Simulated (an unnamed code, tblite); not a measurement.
InH3 adduct: gap (eV) at several levels, gas phase, relaxed structures; the unnamed code, xTB through tblite. Core potentials for In in the def2 sets, no spin–orbit coupling. A dash marks a value that wasn't run or was left out as unsound. The structures are stationary points that may keep the symmetry of their start.

```json
{"species": "In(CO)H3 (CH3InO)", "state": "singlet", "geometry": "PBE-D4/def2-TZVP", "GFN1-xTB": "2.89", "PBE-D4/def2-SVP": "3.69", "PBE-D4/def2-TZVP": "3.68", "PBE0-D4/def2-SVP": "5.97", "PBE0-D4/def2-TZVP": "5.97", "BHLYP-D4/def2-TZVP": "8.29"}
{"species": "In(H2S)H3 (InH5S)", "state": "singlet", "geometry": "r2SCAN-D4/def2-TZVP", "GFN1-xTB": "6.08", "PBE-D4/def2-SVP": "5.15", "PBE-D4/def2-TZVP": "4.99", "PBE0-D4/def2-SVP": "7.09", "PBE0-D4/def2-TZVP": "6.95", "BHLYP-D4/def2-TZVP": "–"}
{"species": "In(H2O)H3 (InOH5)", "state": "singlet", "geometry": "PBE-D4/def2-TZVP", "GFN1-xTB": "5.75", "PBE-D4/def2-SVP": "4.85", "PBE-D4/def2-TZVP": "4.65", "PBE0-D4/def2-SVP": "6.84", "PBE0-D4/def2-TZVP": "6.61", "BHLYP-D4/def2-TZVP": "8.33"}
{"species": "In(PF3)H3 (InPH3F3)", "state": "singlet", "geometry": "r2SCAN-D4/def2-SVP", "GFN1-xTB": "4.34", "PBE-D4/def2-SVP": "5.21", "PBE-D4/def2-TZVP": "4.90", "PBE0-D4/def2-SVP": "7.29", "PBE0-D4/def2-TZVP": "6.99", "BHLYP-D4/def2-TZVP": "9.12"}
{"species": "In(PH3)H3 (InPH6)", "state": "singlet", "geometry": "B3LYP-D4/def2-TZVP", "GFN1-xTB": "5.65", "PBE-D4/def2-SVP": "5.27", "PBE-D4/def2-TZVP": "5.20", "PBE0-D4/def2-SVP": "7.19", "PBE0-D4/def2-TZVP": "7.07", "BHLYP-D4/def2-TZVP": "8.80"}
{"species": "In(NH3)H3 (InNH6)", "state": "singlet", "geometry": "PBE-D4/def2-TZVP", "GFN1-xTB": "6.36", "PBE-D4/def2-SVP": "5.08", "PBE-D4/def2-TZVP": "4.82", "PBE0-D4/def2-SVP": "7.04", "PBE0-D4/def2-TZVP": "6.73", "BHLYP-D4/def2-TZVP": "8.40"}
{"species": "In(CNMe)H3 (C2H6InN)", "state": "singlet", "geometry": "r2SCAN-D4/def2-SVP", "GFN1-xTB": "3.89", "PBE-D4/def2-SVP": "4.21", "PBE-D4/def2-TZVP": "4.21", "PBE0-D4/def2-SVP": "6.42", "PBE0-D4/def2-TZVP": "6.41", "BHLYP-D4/def2-TZVP": "8.66"}
{"species": "In(NCMe)H3 (C2H6InN)", "state": "singlet", "geometry": "PBE-D4/def2-SVP", "GFN1-xTB": "3.88", "PBE-D4/def2-SVP": "4.45", "PBE-D4/def2-TZVP": "4.41", "PBE0-D4/def2-SVP": "6.69", "PBE0-D4/def2-TZVP": "6.65", "BHLYP-D4/def2-TZVP": "8.66"}
{"species": "In(NH2Me)H3 (CH8InN)", "state": "singlet", "geometry": "PBE0-D4/def2-SVP", "GFN1-xTB": "6.54", "PBE-D4/def2-SVP": "5.25", "PBE-D4/def2-TZVP": "5.01", "PBE0-D4/def2-SVP": "7.21", "PBE0-D4/def2-TZVP": "6.93", "BHLYP-D4/def2-TZVP": "8.63"}
{"species": "In(OMe2)H3 (C2H9InO)", "state": "singlet", "geometry": "r2SCAN-D4/def2-SVP", "GFN1-xTB": "6.69", "PBE-D4/def2-SVP": "5.18", "PBE-D4/def2-TZVP": "5.08", "PBE0-D4/def2-SVP": "7.14", "PBE0-D4/def2-TZVP": "7.01", "BHLYP-D4/def2-TZVP": "8.79"}
{"species": "In(NHMe2)H3 (C2H10InN)", "state": "singlet", "geometry": "PBE-D4/def2-SVP", "GFN1-xTB": "6.85", "PBE-D4/def2-SVP": "5.34", "PBE-D4/def2-TZVP": "5.17", "PBE0-D4/def2-SVP": "7.28", "PBE0-D4/def2-TZVP": "7.07", "BHLYP-D4/def2-TZVP": "–"}
{"species": "In(OCMe2)H3 (C3H9InO)", "state": "singlet", "geometry": "r2SCAN-D4/def2-SVP", "GFN1-xTB": "2.69", "PBE-D4/def2-SVP": "3.45", "PBE-D4/def2-TZVP": "3.41", "PBE0-D4/def2-SVP": "5.71", "PBE0-D4/def2-TZVP": "5.67", "BHLYP-D4/def2-TZVP": "–"}
{"species": "In(phosphinine)H3 (C5H8InP)", "state": "singlet", "geometry": "PBE0-D4/def2-SVP", "GFN1-xTB": "2.98", "PBE-D4/def2-SVP": "3.24", "PBE-D4/def2-TZVP": "3.25", "PBE0-D4/def2-SVP": "5.11", "PBE0-D4/def2-TZVP": "5.12", "BHLYP-D4/def2-TZVP": "–"}
{"species": "In(AsMe3)H3 (C3H12AsIn)", "state": "singlet", "geometry": "PBE-D4/def2-SVP", "GFN1-xTB": "5.85", "PBE-D4/def2-SVP": "5.56", "PBE-D4/def2-TZVP": "5.49", "PBE0-D4/def2-SVP": "7.46", "PBE0-D4/def2-TZVP": "7.35", "BHLYP-D4/def2-TZVP": "9.07"}
```

Over the 10 species that have every level, the mean is 5.18 at GFN1-xTB, 4.87 at PBE-D4/def2-SVP, 4.74 at PBE-D4/def2-TZVP, 6.93 at PBE0-D4/def2-SVP, 6.77 at PBE0-D4/def2-TZVP, 8.68 at BHLYP-D4/def2-TZVP. Orbital gaps grow with the share of exact exchange and aren't one observable across functionals.

Cost: wall time, on various AMD EPYC, Arm Neoverse and Intel Xeon processors. For example: PBE0-D4/def2-SVP single point in the unnamed code (14 runs, 6 to 17 atoms), 0.6 to 6 s each on 2 to 4 threads; PBE-D4/def2-TZVP single point in the unnamed code (21 runs, 6 to 17 atoms), 0.65 to 17 s each on 2 to 4 threads; r2SCAN-D4/def2-TZVP relaxation in the unnamed code (7 atoms), 5.5 s on 4 threads; PBE0-D4/def2-TZVP single point in the unnamed code (42 runs, 6 to 17 atoms), 0.8 to 94 s each on 2 to 4 threads; PBE0-D4/def2-SVP relaxation in the unnamed code (2 runs, 11 to 15 atoms), 38 to 48 s each on 4 threads. Each time covers all that its run computed. The hosts were shared, so the times are rough. The unnamed code was a development build.
